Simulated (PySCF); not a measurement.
Species: C₆H₇O₃P.
Bonds: C1–O2, O2–C3, C3–O4 (double), C3–C5, C5–O6 (aromatic), O6–C7 (aromatic), C7–C8 (aromatic), C8–C9, C8–P10 (aromatic), C5–P10 (aromatic). Hydrogens: H11, H12, H13 on C1; H14 on C7; H15, H16, H17 on C9.

Probes without a nucleus sit at each ring's centroid and 1 Å off its mean plane on both sides; NICS is minus the shielding there, NICSzz its component along the normal. Level: GIAO PBE0/pcSseg-1 (PySCF, non-relativistic, gas phase) on the GFN2-xTB geometry, one conformer.

Ring bond lengths (Å), with Mayer bond orders in brackets: C5–O6 1.344 (1.04), O6–C7 1.328 (1.11), C7–C8 1.363 (1.56), C8–P10 1.779 (1.13), P10–C5 1.726 (1.45).

Q: Give the NICS values of each ring in ppm.

A: 
```json
{"ring": "C5–O6–C7–C8–P10", "type": "5-membered ring with O and P; formal bonds all aromatic", "NICS(0)": "-10.5", "NICS(1), two faces": "-10.7 / -10.5", "NICS(1)zz, two faces": "-23.6 / -23.2", "rms pucker (Å)": "0.00", "centre to ring atoms, mean (Å)": "1.27"}
```

Q: What can be read from them?

A: 
- C5–O6–C7–C8–P10: mean NICS(1)zz -23.4 ppm, shielded.

Q: What does the geometric index give? HOMA takes Krygowski's 1993 parameters.

A: 
- C5–O6–C7–C8–P10: HOMA 0.47; the largest term is that of C5–O6, α(R − Ropt)² = 0.97.

Q: What is the mean of the two in-plane components of NICS at the second NICS(1) probe listed for ring C5–O6–C7–C8–P10, 1 Å off the ring?

A: The isotropic value is a third of the trace: (3 × -10.5 − (-23.2))/2 = -4.2 ppm.

Q: Give the inner angles of the rings and the Hirshfeld charges of the ring atoms.

A: 
- C5–O6–C7–C8–P10: C5 115.9° (-0.020 e), O6 110.7° (-0.038 e), C7 116.5° (+0.023 e), C8 110.0° (-0.075 e), P10 86.9° (+0.079 e); sum 540.0° against 540° for a flat convex ring.

Q: How shielded are the nuclei of the rings and their hydrogens (means over atoms taken as equivalent)?

A: 
| atoms | environment | σ isotropic (ppm) | principal values of the symmetric part, first atom (ppm) |
| --- | --- | --- | --- |
| C5 | substituted aromatic carbon | -4.9 | -133.8, 38.4, 80.6 |
| O6 | furan-type oxygen | -19.2 | -250.0, -38.8, 231.3 |
| C7 | aromatic CH next to a ring oxygen | 31.2 | -55.7, 57.2, 92.2 |
| C8 | substituted aromatic carbon | 34.1 | -71.2, 23.4, 150.2 |
| P10 | phosphorus bonded to 2 C | 118.3 | -141.7, 39.4, 457.1 |
| H14 | aromatic hydrogen | 23.64 | 20.2, 24.0, 26.7 |

Conformer computed: `[CH3:1][O:2][C:3](=[O:4])[c:5]1[o:6][cH:7][c:8]([CH3:9])[p:10]1`: C1–O2–C3–O4 1°, O2–C3–C5–O6 180°.

The PBE0/pcSseg-1 NMR shielding run behind this (17 atoms in its input) took 80 s of wall time on one thread of AMD EPYC, with a peak memory of 0.94 GiB. The host was shared with other jobs.
